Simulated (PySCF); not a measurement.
Geometry:
```tsv
atom	x (Å)	y (Å)	z (Å)
C1	2.590	-0.818	-0.392
C2	1.438	0.116	-0.248
C3	1.465	1.477	-0.322
N4	0.206	1.989	-0.137
C5	-0.665	0.958	0.062
C6	-2.034	0.963	0.292
C7	-2.658	-0.254	0.457
C8	-1.940	-1.452	0.397
C9	-0.582	-1.464	0.172
C10	0.077	-0.247	-0.001
H11	2.427	-1.501	-1.226
H12	2.712	-1.416	0.511
H13	3.507	-0.262	-0.569
H14	2.299	2.130	-0.496
H15	-0.036	2.965	-0.145
H16	-2.587	1.891	0.339
H17	-3.723	-0.288	0.637
H18	-2.469	-2.384	0.533
H19	-0.035	-2.393	0.128
```

[PySCF 2.14: PBE0/pcSseg-1 with gauge-including orbitals; structure optimised with GFN2-xTB; averaged over atoms made equivalent by symmetry, fast rotation or ring inversion; relativity neglected; a single conformation; isolated molecule]

References, each an isolated molecule treated in the same way: 13C (186.93 ppm) and 1H (31.72 ppm) against TMS; 15N (267.73 ppm) against NH3.

| atoms | nucleus | count | Hirshfeld charge | δ (ppm) |
| --- | --- | --- | --- | --- |
| C9 | 13C | 1 | -0.06 | 123.7 |
| C7 | 13C | 1 | -0.06 | 127.0 |
| H11/H12/H13 | 1H | 3 | 0.04 | 2.56 |
| C2 | 13C | 1 | -0.04 | 117.2 |
| C3 | 13C | 1 | -0.03 | ? |
| H17 | 1H | 1 | 0.05 | 7.51 |
| H18 | 1H | 1 | 0.04 | 7.44 |
| C6 | 13C | 1 | -0.07 | ? |
| C1 | 13C | 1 | -0.12 | 12.6 |
| N4 | 15N | 1 | -0.08 | 144.7 |
| H14 | 1H | 1 | 0.06 | 6.93 |
| C8 | 13C | 1 | -0.07 | 124.1 |
| C10 | 13C | 1 | -0.03 | ? |
| C5 | 13C | 1 | 0.03 | ? |
| H15 | 1H | 1 | 0.15 | 7.38 |
| H19 | 1H | 1 | 0.05 | 7.96 |
| H16 | 1H | 1 | 0.05 | ? |

Estimate the values marked ?.

## Answers


- C5: 140.2 ppm, ring-fusion aromatic carbon
- C10: 132.3 ppm, ring-fusion aromatic carbon
- C3: 124.8 ppm, aromatic CH next to a ring nitrogen
- C6: 114.3 ppm, aromatic CH
- H16: 7.46 ppm, hydrogen on an aromatic CH; it sits in the deshielding region of the aromatic ring current

Exchangeable OH/NH protons stand at their gas-phase positions; hydrogen bonding in a real sample shifts them, mostly to higher δ. Shifts are as computed. Against solution values, carbons near 30 ppm lie about +3 ppm off and those near 130 ppm about +5 ppm. Of 1211 compounds with measured shifts, 218 miss one by over three times the rms of a fit or turn the order of signals round; such compounds aren't used in these exercises. Experimental scales use liquid or dissolved standards, which lie at an offset from isolated NH3 (liquid NH3: subtract about 20 ppm).

Time and hardware: the PBE0/pcSseg-1 NMR shielding run behind this (19 atoms in its input) needed 63 s (wall time) on one thread (processor not recorded).
